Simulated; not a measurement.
Species: Rg. Configuration: [Rn] 5f14 6d9 7s2 (a chosen configuration; the ground configuration is not known). Method: scalar-relativistic Kohn-Sham, BLYP, spin-polarised, spherical densities, finite nucleus; open shells are filled with parallel spins first (spin-orbit coupling, left out, can overturn this in heavy ions); Fermi nuclear charge, rms radius 6.05 fm (estimated from 0.836 A^(1/3) + 0.57 fm); computed with a radial shooting solver on a logarithmic mesh with Libxc functionals.

Unscreened Slater integrals over Kohn-Sham orbitals (cm^-1). They are taken over the spin-up orbitals.

integral    value
F0(6d,6d)  109620
F2(6d,6d)   57098
F4(6d,6d)   37833
F0(6d,7s)   88646
G2(6d,7s)   31526
F0(6d,6p)  128670
F2(6d,6p)   61359
G1(6d,6p)   67768
G3(6d,6p)   42555
F0(7s,7s)   78251
F0(7s,6p)   96352
G1(7s,6p)   10365
F0(6p,6p)  165060
F2(6p,6p)   90407

Derived for the open shells (J is the average intra-shell exchange parameter used in DFT+U). 6d: Racah B = F2/49 - 5 F4/441 = 736.3 cm^-1, C = 35 F4/441 = 3003 cm^-1, C/B = 4.08, F4/F2 = 0.663, J = (F2 + F4)/14 = 6781 cm^-1.

Time and hardware: the calculation behind this took 0.29 s of wall time on one thread (processor not recorded).
